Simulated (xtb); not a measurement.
Input for xtb:
```
$ xtb mol.xyz --gfn 1 --uhf 1 --json

# file mol.xyz
8

C      1.32121213    -0.04752068     0.20924314
C      0.07464245    -0.36098549     0.06857136
C     -1.23496167     0.20321704    -0.22073506
H      2.07780923    -0.78307192     0.44125838
H      1.70897339     0.97054785     0.10719621
H     -1.18325846     1.28763184    -0.38459813
H     -1.65268621    -0.25836983    -1.11613906
H     -1.91619542     0.01499689     0.60980591
```

Question: Estimate the total energy that GFN1-xTB (xtb) returns for this input.

Answer: -8.9126 Eh

Question: Give the dipole moment at the level GFN1-xTB.

Answer: 0.92 D

Question: Give the Mulliken partial charges (not CM5) in atom order at the level GFN1-xTB.

Answer: C1 -0.09, C2 -0.05, C3 -0.06, H4 0.04, H5 0.05, H6 0.05, H7 0.04, H8 0.04
